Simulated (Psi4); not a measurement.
Input for Psi4:
```
memory 2 GB

molecule mol {
-1 1
C    -0.129729   -0.399964    0.826686
N    -0.056334    0.842512    0.033757
C    -0.068672   -0.429714   -0.652604
H     0.906446    1.281257    0.028825
H    -0.955036   -0.596621   -1.295926
H     0.924444   -0.724908    1.246608
H     0.793833   -0.676579   -1.230340
}

set {
  basis 3-21g
  reference rks
}

optimize('pbe0')
print_variables()
```

**Question.** Estimate the number of basis functions that Psi4 with PBE0/3-21G returns for this input.

**Answer.** 35

**Question.** Give the nuclear repulsion energy of the optimised geometry (not the input geometry) at the level PBE0/3-21G.

**Answer.** 65.9858 Eh

**Question.** Give the total energy at the end of the optimisation at the level PBE0/3-21G.

**Answer.** -132.3024 Eh

A gas-phase anion may not be bound at this level; its values then depend on the basis.
